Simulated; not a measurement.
`O=C=[N][GaH2]` at its PBE0-D4/def2-TZVP geometry, where that method's forces vanish. The species carries charge 0 and has multiplicity 1.

```xyz
6

O     2.7007   -0.1328   -1.0587
C     1.6153   -0.0794   -0.6276
N     0.5087   -0.0247   -0.1866
Ga   -1.1978    0.0589    0.4674
H    -1.7624    1.4946    0.6562
H    -1.8645   -1.3165    0.7492
```

**Question.** What forces (eV/Å) does r2SCAN-D4/def2-TZVPP give on these atoms in the Gaussian-basis code of the program? (Best estimate.)

**Answer.** The calculation gave: 
```
O1   0.426 -0.022 -0.170
C2  -0.026  0.003  0.012
N3  -0.476  0.023  0.187
Ga4 -0.057  0.003  0.016
H5   0.062 -0.117 -0.019
H6   0.071  0.111 -0.027
```

Wall times of runs on this molecule (6 atoms): PBE0-D4/def2-TZVPP single point, 1.5 s; PBE0-D4/def2-TZVP vibrational analysis, 47 s. They ran on 4 threads of Arm Neoverse V1. The hosts were shared, and the program was a development build.
